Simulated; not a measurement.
Input and output for `C[O][In]([F])[SH]`.

```yaml
crystal:
  periodic: [false, false, false]
  atoms:
    - {symbol: C, position_ang: [-0.638031, 0.203127, 1.633132]}
    - {symbol: O, position_ang: [-0.327611, 0.481819, 0.332862]}
    - {symbol: In, position_ang: [0.782454, -0.138769, -0.896149]}
    - {symbol: F, position_ang: [0.343755, -2.310087, -0.747099]}
    - {symbol: S, position_ang: [1.787810, 0.376484, -3.065753]}
    - {symbol: H, position_ang: [-0.973197, -1.010447, 1.284958]}
    - {symbol: H, position_ang: [-0.560755, 0.270456, 2.339246]}
    - {symbol: H, position_ang: [-1.950401, 0.312894, 1.639949]}
    - {symbol: H, position_ang: [1.362763, 1.590212, -2.592804]}
basis:
  gaussian: {orbitals: STO-3G}
total_charge: -1
magnetization: {spin_polarized: true, initial_magnetization: 1}
hamiltonian: {xc: {name: PBEsol}}
scf: {lower_state_search: light}
output: {forces: true}
```

```sh
$ dft run in.yaml --threads 4 --pin off --events-out ev --progress --plain --max-ram 10444MiB
```

It prints (some lines left out):

```
Functional definition: PBEsol
738 factors; integrals over basis functions are off by at most 4.5e-5 eV
mean field evaluation 1: about -171040.9828 eV, gradient 2.1e1 eV
mean field evaluation 2: about -170982.9017 eV, gradient 1.1e2 eV
mean field evaluation 4: about -171042.8962 eV, gradient 1.6e1 eV
mean field evaluation 8: about -171045.1961 eV, gradient 3.9e-1 eV
mean field evaluation 16: about -171045.1159 eV, gradient 6.0e-4 eV
mean field -171045.11592007 eV, -6285.7920715190 hartree, gradient 2.0e-5 eV, S^2 0.751632; 3 other end points of the search recorded, 0 dependent functions left out
reference -171045.11594190 eV, -6285.7920723213 hartree; 47, 46 occupied and 8, 9 virtual orbitals, 738 factors
Total energy: -171045.11594190 eV, -6285.7920723213 hartree
Atom 0 at    -0.638031     0.203127     1.633132 Å, force   -15.809495   -12.082002   -52.716012 eV/Å
Atom 1 at    -0.327611     0.481819     0.332862 Å, force     1.648917     4.158672    -1.255393 eV/Å
Atom 2 at     0.782454    -0.138769    -0.896149 Å, force     2.561001    -3.622563     0.703256 eV/Å
Atom 3 at     0.343755    -2.310087    -0.747099 Å, force     0.095162     2.636583    -0.371937 eV/Å
Atom 4 at     1.787810     0.376484    -3.065753 Å, force    -1.302887     0.241982     0.242877 eV/Å
Atom 5 at    -0.973197    -1.010447     1.284958 Å, force     1.577701     1.637464     3.548755 eV/Å
Atom 6 at    -0.560755     0.270456     2.339246 Å, force     8.497905     5.806202    49.598498 eV/Å
Atom 7 at    -1.950401     0.312894     1.639949 Å, force     2.320720     0.925898     0.897156 eV/Å
Atom 8 at     1.362763     1.590212    -2.592804 Å, force     0.410975     0.297765    -0.647200 eV/Å
Dipole moment:    -0.140143     0.250161    -0.116519 e Å
```

It took 1.4 s on 4 threads of an Intel Xeon on a shared host, with 0.15 GiB of host memory at the peak.
